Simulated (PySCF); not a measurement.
Molfile (atoms numbered from 1):
```
CH9ClSi3
     RDKit          3D

 14 13  0  0  0  0  0  0  0  0999 V2000
   -1.7617    0.7992    0.5982 C   0  0  0  0  0  0  0  0  0  0  0  0
   -1.3359   -0.7482   -0.3864 Si  0  0  0  0  0  4  0  0  0  0  0  0
    0.8496   -0.5867   -1.2363 Si  0  0  0  0  0  4  0  0  0  0  0  0
    2.1412    0.3498    0.4775 Si  0  0  0  0  0  4  0  0  0  0  0  0
    1.5866   -0.6444    2.2302 Cl  0  0  0  0  0  0  0  0  0  0  0  0
   -1.0746    0.9097    1.4511 H   0  0  0  0  0  0  0  0  0  0  0  0
   -2.7878    0.7364    0.9920 H   0  0  0  0  0  0  0  0  0  0  0  0
   -1.6897    1.7017   -0.0278 H   0  0  0  0  0  0  0  0  0  0  0  0
   -1.4042   -1.9638    0.4815 H   0  0  0  0  0  0  0  0  0  0  0  0
   -2.2937   -0.9356   -1.5224 H   0  0  0  0  0  0  0  0  0  0  0  0
    1.4067   -1.9271   -1.6005 H   0  0  0  0  0  0  0  0  0  0  0  0
    0.9217    0.3018   -2.4413 H   0  0  0  0  0  0  0  0  0  0  0  0
    1.8239    1.7972    0.6659 H   0  0  0  0  0  0  0  0  0  0  0  0
    3.6163    0.1978    0.3161 H   0  0  0  0  0  0  0  0  0  0  0  0
  1  2  1  0
  2  3  1  0
  3  4  1  0
  4  5  1  0
  1  6  1  0
  1  7  1  0
  1  8  1  0
  2  9  1  0
  2 10  1  0
  3 11  1  0
  3 12  1  0
  4 13  1  0
  4 14  1  0
M  END
```

Geometry: PBE0-D3(BJ)/def2-SVP; GIAO shifts from PySCF 2.14, gas phase, non-relativistic, averaged over equivalent atoms.

At PBE0/pcSseg-1 (158 basis functions):
| atoms | δ (ppm) |
| --- | --- |
| C1 | -9.2 |
| Si4 | -15.0 |
| Si2 | -71.2 |
| Si3 | -108.2 |
| Cl5 | -91.6 |
| H13/H14 | 5.38 |
| H9/H10 | 4.14 |
| H11/H12 | 3.46 |
| H6/H7/H8 | 0.43 |

Shifts are taken against calculated references (same method and geometry level): 13C (184.41 ppm), 29Si (351.99 ppm), 1H (31.27 ppm) against TMS; HCl for 35Cl (943.27 ppm).

What do these become at HF/pcSseg-2?

Results:


```json
{"atoms": "C1", "δ at HF/pcSseg-2": "-8.2", "change": "+1.0"}
{"atoms": "Si4", "δ at HF/pcSseg-2": "-24.0", "change": "-9.0"}
{"atoms": "Si2", "δ at HF/pcSseg-2": "-63.1", "change": "+8.1"}
{"atoms": "Si3", "δ at HF/pcSseg-2": "-98.6", "change": "+9.6"}
{"atoms": "Cl5", "δ at HF/pcSseg-2": "-111.7", "change": "-20.1"}
{"atoms": "H13/H14", "δ at HF/pcSseg-2": "4.83", "change": "-0.55"}
{"atoms": "H9/H10", "δ at HF/pcSseg-2": "3.86", "change": "-0.28"}
{"atoms": "H11/H12", "δ at HF/pcSseg-2": "3.20", "change": "-0.26"}
{"atoms": "H6/H7/H8", "δ at HF/pcSseg-2": "0.40", "change": "-0.03"}
```

Referencing at the same level of theory: 13C (σref 191.47) and 29Si (σref 382.96) and 1H (σref 31.68) against TMS; 35Cl (σref 944.88) against HCl.

The largest change is at Cl5 (chlorine bonded to Si). Cost: 334 basis functions.

Wall times with 14 atoms in the input: PBE0/pcSseg-1 NMR shielding, 17 s; HF/pcSseg-2 NMR shielding, 39 s. They ran on one thread of Arm Neoverse V2. The times give a sense of scale, and aren't a controlled comparison. The hosts were shared, so the times are rough.
